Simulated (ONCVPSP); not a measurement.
**W (Z = 74): ONCV pseudisation with PBE, scalar-relativistic reference atom.**

| Item | Value |
| --- | --- |
| Element | W (Z = 74) |
| Generator | ONCVPSP 4.0.1 |
| Type | optimised norm-conserving Vanderbilt (ONCV) |
| Functional | PBE |
| Relativity | scalar-relativistic |
| Frozen core | [Kr] 4d10 4f14 |
| Valence charge | 14 |
| Reference configuration | 5s2 5p6 5d4 6s2 |
| Partial waves | 5s+6s: rc 1.50 bohr, ncon 4, nbas 9, qcut 10 1/bohr, 3 projectors, debl 3.7 Ha; 5p: rc 1.65 bohr, ncon 4, nbas 7, qcut 6.7 1/bohr, 3 projectors, debl 2.8 Ha; 5d: rc 2.55 bohr, ncon 4, nbas 9, qcut 5.1 1/bohr, 2 projectors, debl 1.1 Ha |
| Local potential | polynomial inside 1.40 bohr (lpopt 5, dvloc0 2 Ha) |
| Core correction | Teter function, fcfact 5.25, rcfact 1.35 |

All-electron outer shells of the reference configuration (PBE, scalar-relativistic, ld1.x):

```tsv
shell	level (eV)	outermost node (bohr)	outermost maximum (bohr)
5s	-79.07	0.53	0.96
5p	-43.20	0.57	1.09
4f	-33.21	–	0.43
6s	-5.71	1.28	2.67
5d	-4.48	0.63	1.49
```

**Question.** Does the generator finish with these settings?

**Answer.** No. ONCVPSP 4.0.1 stopped with "ERROR pspot: first pseudo wave function has node, program will stop": the optimised pseudo-wave of the first projector has a node, so the radial equation cannot be inverted for a potential. It happened in the s channel.

The ONCVPSP run behind this lasted 0.29 s of wall time on one thread (processor not recorded).
